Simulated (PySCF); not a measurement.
## Radial density of Ra⁷³⁺ (radium, charge +73)

M06-L, [Ne] 3s2 3p3, high-spin 4S determinant. Calculation: PySCF 2.14, in an uncontracted even-tempered set (17 s from 25 bohr⁻², ratio 2.5; 12 p from 32 bohr⁻², ratio 2.5; 4 d from 120 bohr⁻², ratio 2.7; 4 f from 180 bohr⁻², ratio 2.7); scalar relativity by spin-free X2C-1e.

```json
{"r (bohr)": "0.0181", "4πr²ρ (e/bohr)": "103.5", "4πr²(ρα − ρβ)": "5.9091"}
{"r (bohr)": "0.0304", "4πr²ρ (e/bohr)": "129.4", "4πr²(ρα − ρβ)": "10.1675"}
{"r (bohr)": "0.0512", "4πr²ρ (e/bohr)": "140.0", "4πr²(ρα − ρβ)": "3.6246"}
{"r (bohr)": "0.0861", "4πr²ρ (e/bohr)": "56.44", "4πr²(ρα − ρβ)": "5.6084"}
{"r (bohr)": "0.145", "4πr²ρ (e/bohr)": "45.10", "4πr²(ρα − ρβ)": "25.0410"}
{"r (bohr)": "0.244", "4πr²ρ (e/bohr)": "6.903", "4πr²(ρα − ρβ)": "4.2991"}
{"r (bohr)": "0.410", "4πr²ρ (e/bohr)": "0.03627", "4πr²(ρα − ρβ)": "0.0205"}
```

Densities and radii are taken from the X2C orbitals without a picture-change correction, which distorts them close to the nucleus.

Spin-orbit coupling, which splits the p, d and f shells strongly at this Z, is absent. Spin-orbit coupling is strong in this species (close to jj coupling), so the high-spin LS determinant is a model state, not a physical level.
